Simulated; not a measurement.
Steps of a relaxation of C5H7ClO2Sn (`CC1=CC(C)=[O+][Sn-]([Cl])[O]1`) with RKS PBE0-D4/def2-TZVP.

```sh
$ dft run in.yaml --threads 5 --pin off --events-out ev --progress --plain --max-ram 66560MiB --backend cuda --devices 0, --max-vram 37GiB
```

```yaml
crystal:
  periodic: [false, false, false]
  atoms:
    - {symbol: C, position_ang: [2.460552, -0.463073, -0.700190]}
    - {symbol: C, position_ang: [1.188178, -0.481559, 0.116754]}
    - {symbol: C, position_ang: [0.101536, 0.314322, -0.307452]}
    - {symbol: C, position_ang: [-1.112480, 0.528114, 0.382222]}
    - {symbol: C, position_ang: [-2.096014, 1.529759, -0.180574]}
    - {symbol: O, position_ang: [-1.471275, -0.041673, 1.479158]}
    - {symbol: Sn, position_ang: [-0.516473, -1.805046, 2.399351]}
    - {symbol: Cl, position_ang: [-1.362478, -3.265851, 0.644698]}
    - {symbol: O, position_ang: [1.218520, -1.223459, 1.168471]}
    - {symbol: H, position_ang: [3.162518, -1.224844, -0.316689]}
    - {symbol: H, position_ang: [2.942342, 0.535169, -0.645520]}
    - {symbol: H, position_ang: [2.241851, -0.662528, -1.768475]}
    - {symbol: H, position_ang: [0.243126, 0.882997, -1.237693]}
    - {symbol: H, position_ang: [-2.359149, 1.266230, -1.225050]}
    - {symbol: H, position_ang: [-3.011592, 1.542621, 0.437036]}
    - {symbol: H, position_ang: [-1.652262, 2.546221, -0.201747]}
basis:
  gaussian: {orbitals: def2-TZVP}
hamiltonian: {xc: pbe0, dispersion: d4}
relax: {f_tol: 0.005, max_steps: 150}
```

Positions (Å) and forces (eV/Å) along the path, 10 of 47 steps:

```xyz
16
step=1 energy=-27740.3570 eV
C     2.461   -0.463   -0.700    0.133   -0.008   -0.096
C     1.188   -0.482    0.117   -0.277   -0.135    0.371
C     0.102    0.314   -0.307    0.015    0.007    0.131
C    -1.112    0.528    0.382    0.153   -0.322    0.315
C    -2.096    1.530   -0.181   -0.109    0.091   -0.066
O    -1.471   -0.042    1.479    0.544    0.034   -0.636
Sn   -0.516   -1.805    2.399    0.051    0.342   -0.854
Cl   -1.362   -3.266    0.645    0.141    0.244    0.289
O     1.219   -1.223    1.168   -0.451    0.477   -0.520
H     3.163   -1.225   -0.317   -0.353    0.372   -0.189
H     2.942    0.535   -0.646   -0.259   -0.471    0.008
H     2.242   -0.663   -1.768    0.073    0.090    0.522
H     0.243    0.883   -1.238   -0.073   -0.303    0.492
H    -2.359    1.266   -1.225    0.141    0.096    0.502
H    -3.012    1.543    0.437    0.454   -0.010   -0.303
H    -1.652    2.546   -0.202   -0.181   -0.504    0.034
16
step=4 energy=-27740.4735 eV
C     2.431   -0.468   -0.690   -0.011   -0.005    0.001
C     1.170   -0.470    0.119    0.019   -0.003   -0.010
C     0.105    0.321   -0.307   -0.002   -0.003   -0.009
C    -1.092    0.523    0.380   -0.013    0.021   -0.001
C    -2.079    1.503   -0.177    0.004   -0.010    0.003
O    -1.426   -0.043    1.469    0.005   -0.019    0.015
Sn   -0.502   -1.761    2.355    0.000    0.001   -0.001
Cl   -1.333   -3.190    0.610    0.004    0.010    0.000
O     1.186   -1.191    1.167   -0.011   -0.005    0.021
H     3.112   -1.232   -0.322    0.004   -0.007    0.000
H     2.917    0.509   -0.622    0.008    0.006    0.005
H     2.207   -0.649   -1.743   -0.001    0.004   -0.008
H     0.241    0.874   -1.227    0.000    0.003   -0.009
H    -2.333    1.236   -1.205   -0.002   -0.001   -0.009
H    -2.981    1.510    0.431   -0.007    0.000    0.003
H    -1.646    2.506   -0.197    0.002    0.008    0.000
16
step=19 energy=-27740.5019 eV
C     2.425   -0.475   -0.712    0.161    0.023   -0.018
C     1.176   -0.429    0.110   -0.010   -0.023   -0.041
C     0.084    0.307   -0.345   -0.004   -0.013   -0.016
C    -1.104    0.526    0.358    0.013    0.038    0.011
C    -2.120    1.458   -0.227   -0.028    0.000   -0.034
O    -1.396    0.028    1.490   -0.003   -0.007   -0.012
Sn   -0.413   -1.616    2.459    0.005   -0.001    0.010
Cl   -1.252   -3.164    0.822    0.003    0.008   -0.002
O     1.230   -1.076    1.206    0.009    0.016    0.016
H     2.740   -1.519   -0.829   -0.054    0.154    0.011
H     3.228    0.048   -0.172   -0.144   -0.108   -0.090
H     2.295   -0.011   -1.693    0.021   -0.059    0.115
H     0.182    0.796   -1.305   -0.001   -0.008    0.015
H    -2.225    1.291   -1.302    0.008    0.019    0.046
H    -3.081    1.320    0.268    0.041    0.006   -0.021
H    -1.793    2.493   -0.084   -0.016   -0.045    0.010
16
step=20 energy=-27740.5042 eV
C     2.424   -0.477   -0.712    0.066   -0.009   -0.011
C     1.175   -0.430    0.108    0.007    0.044    0.008
C     0.083    0.305   -0.347   -0.005   -0.021   -0.009
C    -1.103    0.529    0.359   -0.013   -0.032   -0.004
C    -2.121    1.457   -0.228    0.001    0.008   -0.015
O    -1.395    0.032    1.491    0.009    0.016   -0.010
Sn   -0.408   -1.609    2.463   -0.007   -0.006   -0.006
Cl   -1.242   -3.157    0.821    0.004    0.010    0.009
O     1.233   -1.069    1.210    0.004    0.007   -0.010
H     2.727   -1.519   -0.843   -0.016    0.053    0.003
H     3.228    0.028   -0.165   -0.062   -0.049   -0.033
H     2.301   -0.002   -1.686    0.002   -0.016    0.044
H     0.178    0.788   -1.309    0.001   -0.001    0.007
H    -2.215    1.302   -1.305    0.009    0.011    0.024
H    -3.085    1.308    0.257    0.011   -0.002   -0.007
H    -1.804    2.492   -0.070   -0.010   -0.014    0.009
16
step=27 energy=-27740.5153 eV
C     2.416   -0.500   -0.725   -0.021   -0.004    0.026
C     1.181   -0.407    0.111    0.047    0.009    0.047
C     0.079    0.303   -0.360   -0.025   -0.025    0.001
C    -1.103    0.535    0.347    0.010    0.019   -0.022
C    -2.131    1.448   -0.243    0.006    0.024   -0.029
O    -1.383    0.065    1.494   -0.007   -0.004    0.032
Sn   -0.377   -1.538    2.505   -0.001    0.012   -0.011
Cl   -1.177   -3.131    0.892   -0.004   -0.006    0.004
O     1.254   -0.996    1.240   -0.001   -0.011   -0.025
H     2.590   -1.551   -0.971    0.000    0.007   -0.006
H     3.272   -0.160   -0.138   -0.005   -0.003   -0.012
H     2.342    0.082   -1.642    0.011    0.002   -0.018
H     0.163    0.757   -1.337    0.008   -0.001   -0.009
H    -2.067    1.471   -1.332   -0.020    0.017    0.051
H    -3.126    1.136    0.075    0.032    0.015   -0.025
H    -1.957    2.464    0.130   -0.028   -0.054   -0.005
16
step=35 energy=-27740.5255 eV
C     2.414   -0.523   -0.746    0.000   -0.008   -0.021
C     1.189   -0.413    0.103   -0.005    0.021    0.000
C     0.089    0.304   -0.368    0.007    0.006   -0.001
C    -1.082    0.560    0.346   -0.020   -0.041   -0.008
C    -2.129    1.446   -0.249   -0.058    0.082    0.018
O    -1.351    0.119    1.509    0.016    0.022    0.006
Sn   -0.360   -1.471    2.540    0.000   -0.010   -0.023
Cl   -1.213   -3.091    0.978    0.001    0.001    0.012
O     1.265   -0.996    1.232    0.001   -0.004    0.021
H     2.560   -1.573   -1.009    0.002   -0.009    0.001
H     3.285   -0.213   -0.165    0.003    0.002    0.008
H     2.346    0.071   -1.656   -0.001    0.000    0.001
H     0.172    0.740   -1.353   -0.005    0.006    0.004
H    -1.918    1.701   -1.289   -0.015   -0.013    0.071
H    -3.101    0.949   -0.173    0.081    0.040   -0.022
H    -2.189    2.367    0.343   -0.005   -0.096   -0.067
16
step=37 energy=-27740.5272 eV
C     2.409   -0.535   -0.754   -0.006   -0.024   -0.008
C     1.190   -0.412    0.101    0.030    0.088    0.020
C     0.094    0.314   -0.365   -0.003   -0.029   -0.018
C    -1.076    0.571    0.350   -0.014   -0.007    0.001
C    -2.129    1.447   -0.249   -0.028    0.060   -0.014
O    -1.343    0.132    1.515   -0.001    0.005   -0.001
Sn   -0.353   -1.458    2.546    0.030    0.047    0.060
Cl   -1.212   -3.081    1.002   -0.025   -0.048   -0.049
O     1.271   -0.985    1.235   -0.015   -0.038   -0.003
H     2.549   -1.590   -1.007    0.007    0.003   -0.003
H     3.286   -0.223   -0.182   -0.008   -0.002    0.002
H     2.339    0.049   -1.670   -0.002   -0.002   -0.001
H     0.175    0.749   -1.351   -0.003   -0.002   -0.001
H    -1.872    1.781   -1.256   -0.029   -0.029    0.073
H    -3.076    0.900   -0.268    0.070    0.040   -0.010
H    -2.273    2.320    0.397   -0.003   -0.063   -0.046
16
step=43 energy=-27740.5289 eV
C     2.405   -0.547   -0.763   -0.002    0.003    0.001
C     1.193   -0.407    0.102    0.002   -0.005    0.002
C     0.097    0.320   -0.363   -0.006    0.001    0.001
C    -1.069    0.583    0.356    0.003    0.005   -0.003
C    -2.127    1.449   -0.248   -0.007   -0.006    0.002
O    -1.332    0.152    1.525    0.000    0.001    0.000
Sn   -0.342   -1.438    2.558   -0.001   -0.004    0.005
Cl   -1.218   -3.066    1.018   -0.001    0.002    0.001
O     1.274   -0.981    1.235    0.002    0.001   -0.006
H     2.534   -1.605   -1.008    0.001    0.000    0.000
H     3.287   -0.238   -0.199    0.001    0.000    0.000
H     2.331    0.031   -1.682    0.001    0.001    0.000
H     0.175    0.752   -1.350    0.001    0.000   -0.001
H    -1.831    1.861   -1.211   -0.003    0.001    0.005
H    -3.035    0.852   -0.372    0.006    0.006   -0.001
H    -2.368    2.259    0.444    0.002   -0.004   -0.007
16
step=45 energy=-27740.5289 eV
C     2.405   -0.547   -0.764    0.003    0.000   -0.002
C     1.194   -0.409    0.101   -0.002   -0.003    0.003
C     0.098    0.319   -0.363   -0.001    0.006    0.000
C    -1.067    0.585    0.357    0.002    0.001    0.000
C    -2.127    1.447   -0.248    0.001    0.001   -0.001
O    -1.328    0.157    1.528    0.000   -0.002    0.001
Sn   -0.341   -1.436    2.560    0.001    0.003    0.002
Cl   -1.226   -3.061    1.024   -0.001   -0.001   -0.002
O     1.275   -0.984    1.233    0.000   -0.001   -0.002
H     2.534   -1.604   -1.011    0.000    0.001    0.000
H     3.288   -0.239   -0.200   -0.001    0.000    0.000
H     2.332    0.033   -1.682    0.000    0.000    0.000
H     0.176    0.752   -1.350   -0.001   -0.003    0.000
H    -1.827    1.869   -1.205    0.001   -0.001   -0.001
H    -3.029    0.845   -0.383   -0.002   -0.002    0.000
H    -2.379    2.250    0.449   -0.001    0.002    0.001
16
step=47 energy=-27740.5289 eV
C     2.405   -0.546   -0.764    0.000   -0.001   -0.001
C     1.194   -0.409    0.100    0.000    0.000    0.003
C     0.098    0.320   -0.363   -0.001    0.000    0.000
C    -1.067    0.585    0.357    0.000    0.000   -0.001
C    -2.127    1.447   -0.248    0.000    0.001    0.000
O    -1.328    0.157    1.528    0.001   -0.001    0.002
Sn   -0.341   -1.436    2.559   -0.001    0.000   -0.001
Cl   -1.229   -3.061    1.023    0.000    0.001    0.001
O     1.274   -0.986    1.233    0.000    0.001   -0.002
H     2.535   -1.603   -1.012    0.000    0.000    0.000
H     3.288   -0.239   -0.199    0.000    0.000    0.000
H     2.333    0.035   -1.681    0.000    0.000    0.000
H     0.175    0.751   -1.350    0.000    0.000    0.000
H    -1.828    1.866   -1.207    0.000    0.000    0.000
H    -3.030    0.845   -0.380    0.000    0.000    0.000
H    -2.377    2.252    0.447    0.000    0.000    0.000
```

Run time 110 s (5 threads of an AMD EPYC 7R13 on a shared host and a share of an NVIDIA H100 80 GB); peak host memory 1.1 GiB.
